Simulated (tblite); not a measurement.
Parent: `[CH3:1][CH2:2][O:3][Si@@H:4]([OH:5])[C@@H:6]1[CH2:7][CH2:8][NH:9]1` with C1–C2–O3–Si4 -174°, C2–O3–Si4–O5 54°, O3–Si4–O5–H 154°, O3–Si4–C6–C7 -64°, Si4–C6–C7–C8 -123°, C6–C7–C8–N9 13°, C7–C8–N9–C6 -13°, Si4–C6–N9–C8 133°, C5H13NO2Si.

Structures optimised with GFN2-xTB, isolated species. One conformer each, not checked by frequencies here.

| coordinate of the parent | value |
| --- | --- |
| C1–C2 | 1.520 Å |
| C2–O3 | 1.406 Å |
| O3–Si4 | 1.614 Å |
| Si4–O5 | 1.629 Å |
| Si4–C6 | 1.893 Å |
| C6–C7 | 1.539 Å |
| C7–C8 | 1.531 Å |
| C8–N9 | 1.466 Å |
| C6–N9 | 1.484 Å |
| C1–C2–O3 | 109.6° |
| C2–O3–Si4 | 127.1° |
| O3–Si4–O5 | 109.8° |
| O3–Si4–C6 | 107.2° |
| O5–Si4–C6 | 108.8° |
| Si4–C6–C7 | 118.8° |
| Si4–C6–N9 | 108.6° |
| C7–C6–N9 | 89.0° |
| C6–C7–C8 | 86.8° |
| C7–C8–N9 | 90.0° |
| C6–N9–C8 | 91.3° |

**Question.** How does the shared frame change in `[CH3:1][SiH2:2][O:3][Si@@H:4]([OH:5])[C@H:6]1[CH2:7][CH2:8][NH:9]1` with C1–Si2–O3–Si4 -34°, Si2–O3–Si4–O5 75°, O3–Si4–O5–H 60°, O3–Si4–C6–C7 73°, Si4–C6–C7–C8 102°, C6–C7–C8–N9 15°, C7–C8–N9–C6 -15°, Si4–C6–N9–C8 -102°, C4H13NO2Si2? Atoms pair as O3 = O3, Si4 = Si4, O5 = O5, C6 = C6, C7 = C7, C8 = C8, N9 = N9 (parent first).

**Answer.** 
```csv
parent,relative,value in the relative,change
O3–Si4,O3–Si4,1.620 Å,+0.006
Si4–O5,Si4–O5,1.625 Å,-0.004
Si4–C6,Si4–C6,1.900 Å,+0.007
C6–C7,C6–C7,1.538 Å,-0.001
C7–C8,C7–C8,1.531 Å,0.000
C8–N9,C8–N9,1.463 Å,-0.003
C6–N9,C6–N9,1.478 Å,-0.006
O3–Si4–O5,O3–Si4–O5,112.5°,+2.7
O3–Si4–C6,O3–Si4–C6,106.1°,-1.1
O5–Si4–C6,O5–Si4–C6,112.0°,+3.2
Si4–C6–C7,Si4–C6–C7,115.3°,-3.5
Si4–C6–N9,Si4–C6–N9,114.5°,+5.9
C7–C6–N9,C7–C6–N9,88.9°,-0.1
C6–C7–C8,C6–C7–C8,86.4°,-0.4
C7–C8–N9,C7–C8–N9,89.7°,-0.3
C6–N9–C8,C6–N9–C8,91.1°,-0.2
```

Of the parent's bonds, O3–Si4, Si4–C6 and C6–N9 change most and about equally (-0.006 to +0.007 Å). Bonds of the relative outside the shared frame: C1–Si2 1.895, Si2–O3 1.626 Å. Point group C1 → C1.

The numbers are calculated, not measured.

Timing: of two timed runs behind this (GFN2-xTB geometry optimisation; inputs of 22 atoms), the shorter took 1.5 s of wall time and the longer 2.5 s, on one thread of Intel Xeon at 2.7 GHz. The hosts were shared with other jobs, which can slow a run.
